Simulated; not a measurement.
Reactions of F2GeH4OSi, SMILES `F[SiH](F)[O][GeH3]`.

Gas-phase electronic energies from the program, PBE0-D4/def2-TZVP geometries. CCSD(T)/CBS is the MP2 limit (def2-TZVPP, def2-QZVPP) plus CCSD(T) − MP2 in def2-TZVPP, frozen cores. This one scheme is used for every species. Elements past krypton have def2 core potentials. For Ge, In, Se outer-core shells are correlated without core-valence functions, which leaves a few kJ/mol of doubt a bond. Scalar relativity is left out up to krypton. Each species was taken in one conformer, which may not be the lowest.

| reaction | CCSD(T)/CBS(def2) (kJ/mol) |
| --- | --- |
| `F[SiH](F)[O][GeH3]` + `O[SiH](Cl)Cl` → `Cl[SiH](Cl)[O][GeH3]` + `O[SiH](F)F` | ? |
| `F[SiH](F)[O][GeH3]` + H₂Se → `[GeH3][SeH]` + `O[SiH](F)F` | ? |
| `F[SiH](F)[O][GeH3]` + `O[SiH](O)N[SiH](Cl)Cl` → `F[SiH](F)N[SiH](Cl)Cl` + `O[SiH](O)[O][GeH3]` | 8 |
| `F[SiH](F)[O][GeH3]` + `CC(O)S` → `O[SiH](F)[O][GeH3]` + `CC(F)S` | 33 |
| `F[SiH](F)[O][GeH3]` + `O[SiH](O)[AlH2]` → `[AlH2][GeH3]` + `O[SiH](O)O[SiH](F)F` | -154 |
| `F[SiH](F)[O][GeH3]` + `N=C=O` → `O=C=[N][GeH3]` + `O[SiH](F)F` | -2 |
| `F[SiH](F)[O][GeH3]` + `C#N` → `N#C[SiH](F)F` + `[OH][GeH3]` | 116 |
| `F[SiH](F)[O][GeH3]` + `OC(F)(F)F` → `FC(F)(F)[O][GeH3]` + `O[SiH](F)F` | ? |
| `F[SiH](F)[O][GeH3]` + `[Cl][InH2]` → `[Cl][InH][GeH3]` + `O[SiH](F)F` | -21 |

Problem. Fill in the missing values. (Estimate.)

Solution. The program gave: `F[SiH](F)[O][GeH3]` + `O[SiH](Cl)Cl` → `Cl[SiH](Cl)[O][GeH3]` + `O[SiH](F)F`: -3.0 kJ/mol; `F[SiH](F)[O][GeH3]` + H₂Se → `[GeH3][SeH]` + `O[SiH](F)F`: -16.0 kJ/mol; `F[SiH](F)[O][GeH3]` + `OC(F)(F)F` → `FC(F)(F)[O][GeH3]` + `O[SiH](F)F`: +6.9 kJ/mol.

Largest T1 diagnostic: 0.018, for `N=C=O`.

Wall-clock times of runs on species here (3 to 12 atoms): PBE0-D4/def2-TZVPP single point (24 runs), 0.3 to 8.5 s each on 2 to 4 threads, plus one NVIDIA H100 GPU for 3 of the runs; PBE0-D4/def2-TZVP vibrational analysis (20 runs), 3.6 s to 4.3 min each on 2 to 4 threads, plus one NVIDIA H100 GPU for one of the runs. They ran on various AMD EPYC, Arm Neoverse and Intel Xeon processors (where recorded). Some hosts and some GPUs were shared, and the program was a development build.
